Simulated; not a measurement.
Reactions of CH6MgOSi, SMILES `[CH3][Mg][O][SiH3]`.

Isolated molecules relaxed with PBE0-D4/def2-TZVP; ΔE leaves out vibrations. CCSD(T)/CBS is the MP2 limit (def2-TZVPP, def2-QZVPP) plus CCSD(T) − MP2 in def2-TZVPP, frozen cores. This one scheme is used for every species. DFT in def2-TZVPP. For Br, Ga, Mg, Sc outer-core shells are correlated without core-valence functions, which leaves a few kJ/mol of doubt a bond. Scalar relativity is left out up to krypton. Each species was taken in one conformer, which may not be the lowest.

| reaction | MP2/CBS(def2) (kJ/mol) | CCSD/CBS(def2) (kJ/mol) | ωB97M-V (kJ/mol) | CCSD(T)/CBS(def2) (kJ/mol) |
| --- | --- | --- | --- | --- |
| `[CH3][Mg][O][SiH3]` + `[OH][Sc]([F])[Cl]` → `[CH3][Mg][OH]` + `[F][Sc]([Cl])[O][SiH3]` | 14 | 14 | 16 | 14 |
| `[CH3][Mg][O][SiH3]` + `CCBS` → `CCBS[SiH3]` + `[CH3][Mg][OH]` | 69 | 77 | 72 | 74 |
| `[CH3][Mg][O][SiH3]` + `[OH][Ga]([OH])[Br]` → `[OH][Ga]([Br])[O][SiH3]` + `[CH3][Mg][OH]` | 25 | 26 | 23 | 26 |
| `[CH3][Mg][O][SiH3]` + `BO` → `BO[SiH3]` + `[CH3][Mg][OH]` | 43 | 44 | 41 | 44 |
| `[CH3][Mg][O][SiH3]` + `[AlH2][SiH2][SiH3]` → `[MgH][O][SiH3]` + `C[SiH2][SiH2][AlH2]` | -1 | -2 | -11 | -2 |
| `[CH3][Mg][O][SiH3]` + `COB(N)F` → `[CH3][Mg][NH2]` + `COB(F)O[SiH3]` | 81 | 80 | 75 | 79 |
| `[CH3][Mg][O][SiH3]` + H₂ → `[CH3][MgH]` + `O[SiH3]` | 164 | 151 | 137 | 153 |
| `[CH3][Mg][O][SiH3]` + `NB(O)F` → `COB(N)F` + `[MgH][O][SiH3]` | 95 | 84 | 74 | 86 |
| `[CH3][Mg][O][SiH3]` + `C=NCO` → `C=NCO[SiH3]` + `[CH3][Mg][OH]` | 33 | 36 | 31 | 36 |
| `[CH3][Mg][O][SiH3]` + `OBOCO` → `[OH][Mg][O][SiH3]` + `CBOCO` | -7 | -5 | 2 | -2 |

Largest T1 diagnostic: 0.016, for `[OH][Sc]([F])[Cl]`.

Wall-clock times of runs on species here (2 to 14 atoms): PBE0-D4/def2-TZVPP single point (25 runs), 0.05 to 8.5 s each on 2 to 4 threads; PBE0-D4/def2-TZVP vibrational analysis (21 runs), 0.15 s to 4.3 min each on 2 to 4 threads, plus one NVIDIA H100 GPU for 2 of the runs. They ran on various AMD EPYC, Arm Neoverse and Intel Xeon processors (where recorded). Some hosts and some GPUs were shared, and the program was a development build.
